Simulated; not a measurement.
Born–Oppenheimer molecular dynamics of BFH4O2 (8 atoms, charge 0, multiplicity 1). It starts at the highest image of a converged band. Of that band: The profile has 2 maxima (images 6, 9) with wells between them (image 7): this band takes more than one step, which may be the mechanism or a detour left from its start path. Neighbouring images differ by up to 1.5 eV, so the band resolves the path poorly. A vibrational analysis at the climbing image gives one clearly imaginary mode, 1508i cm⁻¹: a first-order saddle point.

Computed with an electronic-structure code, RKS B3LYP-D4/6-31G*.

| Property | Result |
| --- | --- |
| ensemble | NVE (velocity Verlet) |
| time step | 0.5 fs |
| steps asked | 200 |
| starting velocities drawn for | 100 K |
| seed | 4455 |

First frame:

```xyz
8
Properties=species:S:1:pos:R:3
B -0.069 0.141 -0.001
O 0.070 -0.097 1.573
H -0.822 -0.248 1.937
O 0.873 -0.504 -0.762
H 1.726 -0.580 -0.314
F -1.361 0.058 -0.386
H 0.226 1.502 0.207
H 0.167 1.055 1.167
```

Problem. What does the run give?

Solution. The run went to its last step.

* steps done: 200
* time covered: 100 fs
* mean temperature over the second half: 2592 K
* spread of the potential energy over the second half: 23.3 meV per atom
* mean potential energy of the second half above the start: -241.6 meV per atom

The conserved energy stayed within 0.15 meV per atom of its start (net change -0.037 meV per atom), so the integration is sound. The kinetic energy rose, since the run started high on the potential surface and went downhill. It ends in pieces (BFH2O2 + H2), so much of that is their flight and rotation, not heat. A run of 0.1 ps of so small a system gives no equilibrium averages. The orbitals stay closed-shell, which can raise the energy where a bond breaks towards radicals; this wasn't checked here.

Problem. What happens to the structure?

Solution. Between its relaxed ends the band would form B1–H7, O2–H8 and break B1–O2, H7–H8. These pairs go: B1–H7 1.41 → 10.13 Å, O2–H8 1.23 → 11.37 Å, B1–O2 1.60 → 1.45 Å, H7–H8 1.06 → 0.73 Å. In the last frame they stand as before the step (other bonds may differ from the relaxed reactants and products). It ends as BFH2O2 + H2. Pairs count as bonded within 1.25 times the sum of covalent radii (0.12 Å more for H–H). Another seed would give other details.

Problem. How do temperature and energy run in time?

Solution. 
```tsv
time (fs)	T (K)	potential energy less start (eV)	conserved less start (meV/atom)
0	100	0.000	0.00
5	51	0.038	0.02
10	34	0.052	0.02
15	46	0.042	0.02
20	130	-0.023	0.04
25	711	-0.473	0.07
30	2280	-1.691	-0.10
35	2933	-2.198	-0.06
40	2854	-2.137	-0.07
45	2361	-1.753	0.04
50	2297	-1.704	0.02
55	2729	-2.039	-0.05
60	2867	-2.146	-0.01
65	2663	-1.988	-0.03
70	2278	-1.689	0.01
75	2398	-1.782	0.03
80	2795	-2.091	-0.08
85	2920	-2.187	-0.06
90	2656	-1.983	-0.02
95	2207	-1.634	0.04
100	2568	-1.915	-0.04
```

Time of the run: 7.4 min on 1 thread of Intel(R) Xeon(R) Platinum 8259CL CPU @ 2.50GHz (Skylake/Cascade Lake), on a shared host, peak memory 0.14 GiB.
